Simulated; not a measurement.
Reactions of CH₂BClS₂, SMILES `S=CB(S)Cl`.

Calculated with an electronic-structure code (gas phase, PBE0-D4/def2-TZVP geometries, no zero-point term in ΔE). CCSD(T)/CBS is the MP2 limit (def2-TZVPP, def2-QZVPP) plus CCSD(T) − MP2 in def2-TZVPP, frozen cores. This one scheme is used for every species. Functionals use def2-TZVPP. B3LYP here is the variant with VWN-RPA as its local correlation; programs differ in this. Each species was taken in one conformer, which may not be the lowest.

```json
{"reaction": "`S=CB(S)Cl` + NH₃ → `NB(S)Cl` + `C=S`", "ωB97X-V (kJ/mol)": "-102", "B3LYP-D4 (kJ/mol)": "-96", "HF/CBS(def2) (kJ/mol)": "-119"}
{"reaction": "`S=CB(S)Cl` + HCl → `SB(Cl)Cl` + `C=S`", "ωB97X-V (kJ/mol)": "-69", "B3LYP-D4 (kJ/mol)": "-63", "HF/CBS(def2) (kJ/mol)": "-77"}
{"reaction": "`S=CB(S)Cl` + `CCS` → `CCSC=S` + `SBCl`", "ωB97X-V (kJ/mol)": "-2", "B3LYP-D4 (kJ/mol)": "-7", "HF/CBS(def2) (kJ/mol)": "4"}
{"reaction": "`S=CB(S)Cl` + `C[NH][AlH][OH]` → `OB(Cl)C=S` + `C[NH][AlH][SH]`", "ωB97X-V (kJ/mol)": "-55", "B3LYP-D4 (kJ/mol)": "-49", "HF/CBS(def2) (kJ/mol)": "-63"}
```

Task: Give the CCSD(T)/CBS values in the same order. (An estimate is asked.)

Result: the program gave: -94, -64, 2, -50 kJ/mol.

Largest T1 diagnostic: 0.016, for `C=S`.

Wall-clock times of runs on species here (2 to 11 atoms): PBE0-D4/def2-TZVPP single point (12 runs), 0.2 to 7.5 s each; PBE0-D4/def2-TZVP vibrational analysis (11 runs), 1.5 s to 5.3 min each. They ran on 2 to 4 threads of various AMD EPYC, Arm Neoverse and Intel Xeon processors (where recorded). Some hosts were shared, and the program was a development build.
